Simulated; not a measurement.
Saddle point of CH8N2Si, closed shell (CH₈N₂Si ([CH3][NH][SiH2][NH2]) → SiNH₃ ([NH][SiH2]) + CH₅N ([CH3][NH2]) (still joined by a long Si–N bond); bonds formed: N2–H5; bonds broken: N4–H5; bonds weakened to dative contacts: Si1–N2), PBE0-D4/def2-TZVP structure:

```xyz
12
angstrom
Si -0.8214 0.9071 0.5801
N 0.5966 -0.2509 0.2665
C 0.3981 -1.5116 -0.4429
N -0.0704 1.8753 -0.5219
H 0.7931 0.7271 -0.4211
H -0.8387 1.1877 2.0501
H -2.0646 0.1267 0.2898
H 1.2610 -0.3418 1.0269
H -0.0596 -2.2689 0.1970
H -0.2645 -1.3320 -1.2907
H 1.3472 -1.8957 -0.8220
H -0.2766 2.7772 -0.9118
```

Energies are electronic, without zero-point energy. Barriers and step energies count from the start structure reached by relaxing down the imaginary mode; all methods use the PBE0-D4 structures, on which another method's saddle can fall below an end. Basis: def2-TZVPP, with def2-QZVPP for the basis limit; cores frozen in the correlated methods. B3LYP uses VWN-RPA correlation. Extrapolation: Hartree–Fock as exp(−7.88 √X), correlation as X^−2.97.

```csv
method,barrier (eV),step energy (eV)
SPW92,1.771,1.761
PBE-D4,1.922,1.760
BLYP-D4,2.034,1.771
r2SCAN-D4,?,1.846
B97M-V,2.226,1.861
PBE0-D4,2.117,1.897
B3LYP-D4,2.186,1.891
r2SCAN0-D4,?,1.942
BHLYP-D4,2.412,2.035
CAM-B3LYP-D4,2.254,1.965
wB97X-V,2.258,1.954
wB97M-V,2.217,1.908
B2PLYP,2.196,1.891
PBE-QIDH,?,1.942
RPA on PBE,2.168,1.829
HF,2.786,2.201
MP2,2.139,1.861
CCSD,2.314,1.941
CCSD(T),2.203,1.873
```

Question: Fill in the withheld barriers. (Judge from chemistry; the value comes from the calculation.)

Answer: The calculation gives: PBE-QIDH 2.210; r2SCAN0-D4 2.211; r2SCAN-D4 2.081 eV. Each is the energy of the saddle less that of the start structure, by the same method.

For comparison, the barrier by CCSD(T) at an estimated basis limit (MP2 extrapolated from triple and quadruple zeta, plus CCSD(T) − MP2 in triple zeta) is 2.197 eV.

No T1 diagnostic of these runs exceeds 0.013.

Labels in which every atom is bracketed show which atoms are joined, not bond orders.

For scale, one of the runs: CCSD(T)/def2-TZVPP, 247 basis functions (an equivalent command: `dft run in.yaml --threads 4`). Time: 100 s of wall clock on 4 CPU threads; the host was shared. Peak host memory: 5.1 GiB.
